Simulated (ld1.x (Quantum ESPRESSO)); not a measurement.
# PBE RRKJ dataset for Bk, scalar-relativistic all-electron reference.

* Element: Bk (Z = 97)
* Generator: ld1.x (Quantum ESPRESSO) 7.5
* Type: norm-conserving RRKJ (Kleinman–Bylander form)
* Functional: PBE
* Relativity: scalar-relativistic
* Frozen core: [Xe] 4f14 5d10 5f8
* Valence charge: 11
* Reference configuration: 6s2 6p6 6d1 7s2 7p0
* Partial waves: 6p (bound): rc 2.20 bohr; 6d (bound): rc 4.05 bohr; 6s (bound): rc 1.55 bohr
* Local potential: the s channel
* Core correction: none
* rho0: 0.01

Occupied shells without a wave of their own: 7s. They enter only through the test configuration that unscreens the potential.

Poles of the logarithmic derivatives, all-electron (AE) and pseudo (PS). s: poles at 0.1, 3.0 (AE) and 0.0, 2.9 (PS) Ry. p: poles at 0.9, 4.2 (AE) and 0.9, 4.0 (PS) Ry. d: poles at 0.0, 2.2 (AE) and 0.0, 2.5 (PS) Ry. Test radius 4.40 bohr.

* Cutoffs needed: 60 Ry and 110 Ry (the cutoffs (Ry, on a coarse ladder) from which the occupation-weighted sum of valence levels, in a spherical-Bessel basis at the reference potential, stays within 10 and 1 mRy of its value at 400 Ry)
* Ghost test: no extra level below or beside the all-electron valence levels (p, d, s, f tested) (spherical-Bessel basis up to 400 Ry, 20 bohr box)
* Largest excitation error: -597 meV (all-electron minus pseudo) for 6s2 6p6 6d0 7s0 7p0, out of 7 test configurations

Timing: the run behind this needed 3.9 s of wall time on one thread (processor not recorded).
